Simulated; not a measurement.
Values are calculated unless marked as measured or tabulated.
Species: Bk4+. Configuration: [Rn] 5f7 (the NIST ground configuration).

Level of theory: Dirac Kohn-Sham, PBE, spin-unpolarised, spherical densities, point nucleus; open shells fill j = l - 1/2 first (a radial shooting solver on a logarithmic mesh with Libxc functionals).

Energy parts (eV):
| part | energy |
|---|---|
| total | -876921.80 |
| kinetic | 1112226.37 |
| electron-nucleus | -2294999.29 |
| Hartree | 320209.53 |
| exchange-correlation | -14358.40 |

Orbitals (lengths in bohr, moments of r in powers of bohr):
\begin{tabular}{lrrrrr}
orbital & occ. & eigenvalue (eV) & <r^2> & <r> & small-component weight \\ \hline
1s1/2 & 2 & -132055.2 & 0.0002239 & 0.01257 & 1.45e-01 \\
2s1/2 & 2 & -25205.38 & 0.003271 & 0.05193 & 3.45e-02 \\
2p1/2 & 2 & -24334.71 & 0.002228 & 0.04175 & 3.46e-02 \\
2p3/2 & 4 & -19332.26 & 0.003388 & 0.05271 & 2.86e-02 \\
3s1/2 & 2 & -6502.330 & 0.02122 & 0.1356 & 1.19e-02 \\
3p1/2 & 2 & -6108.824 & 0.01897 & 0.1270 & 1.19e-02 \\
3p3/2 & 4 & -4939.999 & 0.02503 & 0.1467 & 1.01e-02 \\
3d3/2 & 4 & -4334.833 & 0.01865 & 0.1261 & 9.99e-03 \\
3d5/2 & 6 & -4105.544 & 0.02025 & 0.1317 & 9.56e-03 \\
4s1/2 & 2 & -1740.398 & 0.09729 & 0.2933 & 4.42e-03 \\
4p1/2 & 2 & -1560.797 & 0.09648 & 0.2909 & 4.31e-03 \\
4p3/2 & 4 & -1247.935 & 0.1228 & 0.3288 & 3.62e-03 \\
4d3/2 & 4 & -967.7019 & 0.1205 & 0.3234 & 3.41e-03 \\
4d5/2 & 6 & -911.3643 & 0.1286 & 0.3344 & 3.25e-03 \\
4f5/2 & 6 & -542.3275 & 0.1185 & 0.3189 & 2.91e-03 \\
4f7/2 & 8 & -526.9982 & 0.1224 & 0.3243 & 2.84e-03 \\
5s1/2 & 2 & -429.8342 & 0.4041 & 0.6011 & 1.50e-03 \\
5p1/2 & 2 & -357.4507 & 0.4338 & 0.6214 & 1.39e-03 \\
5p3/2 & 4 & -278.6266 & 0.5517 & 0.7011 & 1.14e-03 \\
5d3/2 & 4 & -173.4228 & 0.6747 & 0.7710 & 9.38e-04 \\
5d5/2 & 6 & -161.6334 & 0.7230 & 0.7982 & 8.84e-04 \\
6s1/2 & 2 & -96.8101 & 1.879 & 1.299 & 3.82e-04 \\
6p1/2 & 2 & -74.6942 & 2.279 & 1.427 & 3.14e-04 \\
6p3/2 & 4 & -60.7852 & 3.002 & 1.639 & 2.39e-04 \\
5f5/2 & 6 & -47.8158 & 1.455 & 1.105 & 4.81e-04 \\
5f7/2 & 1 & -46.1405 & 1.526 & 1.131 & 4.61e-04 \\
6d3/2 & 0 & -35.1755 & 5.159 & 2.140 & 1.37e-04 \\
6d5/2 & 0 & -33.8678 & 5.529 & 2.217 & 1.28e-04 \\
7s1/2 & 0 & -32.7961 & 8.859 & 2.830 & 9.09e-05 \\
\end{tabular}

The highest occupied level is 5f7/2 at -46.140 eV. The density falls to 0.001 e/bohr^3 at r = 3.27 bohr.

Time and hardware: the run behind this took 0.31 s (wall time) on one thread (processor not recorded).
